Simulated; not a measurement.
`C=CCB(Cl)Cl` + H₂ → `ClBCl` + `C=CC` at 600 K and 1 bar (hydrogenolysis of a B–C bond).

Program: an electronic-structure code. Geometries: PBE0-D4/def2-TZVP. ΔE: electronic, gas phase. CCSD(T)/CBS adds triple-zeta CCSD(T) − MP2 to the extrapolated MP2 energy (def2 sets, frozen cores). This one scheme is used for every species. One conformer a species, not always the lowest.

```csv
species,CCSD(T)/CBS energy (Eh),H − E (kJ/mol),S (J/(mol·K))
`C=CCB(Cl)Cl`,-1061.58757,266.0,462.0
H₂,-1.17544,43.9,150.8
`ClBCl`,-945.02167,68.4,308.2
`C=CC`,-117.74610,248.6,323.1
```

H − E and S are ideal-gas, rigid-rotor, harmonic terms from PBE0-D4/def2-TZVP, for one conformer and one mirror image of each species. For small species the MP2-based limit differs from directly extrapolated CCSD(T) by up to some mEh (0.8 for H₂); such offsets cancel only in part. 1 Eh = 2625.50 kJ/mol, R = 8.31446 J/(mol·K).

**Question.** By hand: ΔE, ΔH, ΔS and ΔG.

**Answer.** ΔE = (-945.02167) + (-117.74610) − (-1061.58757) − (-1.17544) = -0.00476 Eh = -12.5 kJ/mol. Δ(H − E) = 68.4 + 248.6 − 266.0 − 43.9 = 7.1, so ΔH = -5.4 kJ/mol. ΔS = 308.2 + 323.1 − 462.0 − 150.8 = 18.5 J/(mol·K). ΔG = -5.4 − 600 × (18.5)/1000 = -16.5 kJ/mol.

**Question.** By hand: the equilibrium constant, and the temperature at which ΔG would vanish if ΔH and ΔS stayed fixed.

**Answer.** log₁₀ K = −ΔG/(RT ln 10) = 1.4. ΔH and −TΔS have one sign here, so there is no such temperature. One of them is within its doubt of zero, so this could turn.

TΔS isn't small against ΔH here. A doubt of 5 kJ/mol in ΔE shifts log₁₀ K by 0.4 here. Other conformers and mirror images would add mixing entropy, several J/(mol·K) or more a flexible species. Modes under 60 cm⁻¹, often nearly free rotors, make the harmonic entropy too high. These are equilibria of isolated gas molecules and say nothing of rates. Largest T1 diagnostic: 0.012 (customary marks: 0.02 for closed shells, 0.045 for open ones).

Wall-clock times of runs on species here (2 to 11 atoms): PBE0-D4/def2-TZVP relaxation (4 runs), 0.15 to 47 s each; PBE0-D4/def2-TZVP vibrational analysis (4 runs), 0.15 s to 3.2 min each. They ran on 2 to 4 threads of AMD EPYC 7R13 or Arm Neoverse V2 (where recorded). Some hosts were shared with other jobs. The program was a development build.
